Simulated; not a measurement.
**Strength of the C–Sn bond: C4H12Sn → C4H9 + SnH3**

Species: C4H12Sn `C[C](C)(C)[SnH3]`, singlet; C4H9 (tert-butyl radical) `C[C](C)C`, doublet; SnH3 `[SnH3]`, doublet. 

Shapes, held fixed at every level: PBE0-D4/def2-TZVP. Programs: an electronic-structure code. Electronic energies: no zero-point or thermal term.

(1) Estimate ΔE of this reaction.

## Answers

(1) wB97M-V/def2-TZVPP gives ΔE = +256.1 kJ/mol; the levels span +134.3 to +290.5. The median of the levels is +234.9. Hartree–Fock misses the correlation of the pair that is broken and comes out low. No measured value is set beside it here. Open shells run unrestricted. For atoms past krypton def2 sets carry core potentials with scalar relativity. Outer-core shells of Sn are correlated, in sets that cover them unevenly. Core time is wall time times threads, on shared x86 and Arm servers, and rough.

```tsv
level	kind	ΔE (kJ/mol)	core time (sum over the molecules)
MP2/def2-TZVPP	perturbation theory	+290.5	–
HF/def2-TZVPP	Hartree–Fock	+134.3	–
B3LYP-D4/def2-TZVPP	global hybrid	+234.9	90 s
BHLYP-D4/def2-TZVPP	global hybrid	+232.9	59 s
PBE0-D4/def2-TZVPP	global hybrid	+241.7	56 s
r2SCAN0-D4/def2-TZVPP	global hybrid	+223.8	91 s
wB97M-V/def2-TZVPP	range-separated hybrid	+256.1	3.3 min
```

Run times: 20 timed runs behind this (inputs of 4 to 17 atoms) took 1.1 s to 11 min of wall time each (median 9 s), on 2 to 4 threads of Arm Neoverse N1 or Intel Xeon Platinum 8488C (where recorded). Some hosts were shared with other jobs. The program was a development build.
